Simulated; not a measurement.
Reactions of C3H7ClO2Si, SMILES `C=C[Si](O)(Cl)OC`.

Calculated with an electronic-structure code (gas phase, PBE0-D4/def2-TZVP geometries, no zero-point term in ΔE). CCSD(T)/CBS is the MP2 limit (def2-TZVPP, def2-QZVPP) plus CCSD(T) − MP2 in def2-TZVPP, frozen cores. This one scheme is used for every species, atoms too. Functionals use def2-TZVPP. B3LYP here is the variant with VWN-RPA as its local correlation; programs differ in this. Open shells (•) are unrestricted, without spin–orbit coupling. Spin–orbit coupling would lower the free atoms: a little for C, Cl, O, Si. Bonds to Se are less sure, by a few kJ/mol each and by 10 to 20 or more in all where they break to atoms, as the def2 sets lack core-valence functions. Scalar relativity is left out up to krypton. One conformer a species, not always the lowest.

| reaction | CCSD(T)/CBS(def2) (kJ/mol) |
| --- | --- |
| `C=C[Si](O)(Cl)OC` → 3 C• + Cl• + 7 H• + 2 O• + Si• | 5704 |
| `C=C[Si](O)(Cl)OC` + silanol → `C=C[Si](O)(Cl)O[SiH3]` + CH₃OH | ? |
| `C=C[Si](O)(Cl)OC` → `C=COC` + `O[Si]Cl` | 307 |
| `C=C[Si](O)(Cl)OC` → `C=C[SiH](O)Cl` + `C=O` | ? |
| `C=C[Si](O)(Cl)OC` → `C=CCl` + `CO[Si]O` | 315 |
| `C=C[Si](O)(Cl)OC` + NH₃ → `C=C[Si](N)(Cl)OC` + H₂O | 47 |
| `C=C[Si](O)(Cl)OC` + `F[Si](F)(F)[SeH]` → `C=C[Se][Si](F)(F)F` + `CO[SiH](O)Cl` | 52 |
| `C=C[Si](O)(Cl)OC` + NH₃ → `C=C[Si](N)(O)Cl` + CH₃OH | 54 |
| `C=C[Si](O)(Cl)OC` + H₂ → `C=C[SiH](O)Cl` + CH₃OH | ? |
| `C=C[Si](O)(Cl)OC` + SiH₄ → `CO[Si](O)([SiH3])Cl` + ethylene | 19 |

(1) Fill in the missing values. (An estimate is asked.)

Largest T1 diagnostic: 0.015, for `C=O`.

Results:

(1) The program gave: `C=C[Si](O)(Cl)OC` + silanol → `C=C[Si](O)(Cl)O[SiH3]` + CH₃OH: -16.2 kJ/mol; `C=C[Si](O)(Cl)OC` → `C=C[SiH](O)Cl` + `C=O`: +227.9 kJ/mol; `C=C[Si](O)(Cl)OC` + H₂ → `C=C[SiH](O)Cl` + CH₃OH: +102.9 kJ/mol.

Wall times of runs on species here (2 to 15 atoms): PBE0-D4/def2-TZVPP single point (21 runs), 0.05 to 7 s each on 2 to 4 threads, plus one NVIDIA H100 GPU for 6 of the runs; PBE0-D4/def2-TZVP vibrational analysis (14 runs), 0.15 s to 2.3 min each on 2 to 4 threads. They ran on various AMD EPYC, Arm Neoverse and Intel Xeon processors (where recorded). Some hosts and some GPUs were shared with other jobs. The program was a development build.
